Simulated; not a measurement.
Initial-state core-level shifts of the neptunium ion Np+ when its valence configuration changes from [Rn] 5f4 6d1 7s1. All-electron calculation, Dirac Kohn-Sham, PBE, spin-unpolarised, spherical densities, point nucleus; open shells fill j = l - 1/2 first. Program: a radial shooting solver on a logarithmic mesh with Libxc functionals. Shifts are changes of the shell-averaged eigenvalues in eV (positive: less bound).

valence	4p	5s	5d	6s
5f2 6d1 7s1 7p2	-16.054	-15.732	-14.808	-11.219
5f4 6d1 7p1	-0.968	-0.968	-0.969	-0.984
5f2 6d1 7s2 7p1	-15.137	-14.820	-13.903	-10.329
5f4 6d0.5 7s1.5	-0.720	-0.720	-0.735	-0.747
5f5 7s1	+4.418	+4.375	+4.068	+2.784
5f5 6d1	+5.501	+5.464	+5.199	+4.003
5f4 6d2	+1.327	+1.329	+1.359	+1.397
5f2 6d3 7s1	-10.498	-10.228	-9.304	-5.898
5f3.5 6d1.5 7s1	-2.448	-2.405	-2.212	-1.455

Timing: 10 timed runs behind this took 0.22 to 0.25 s of wall time each (median 0.23 s), on one thread (processor not recorded).
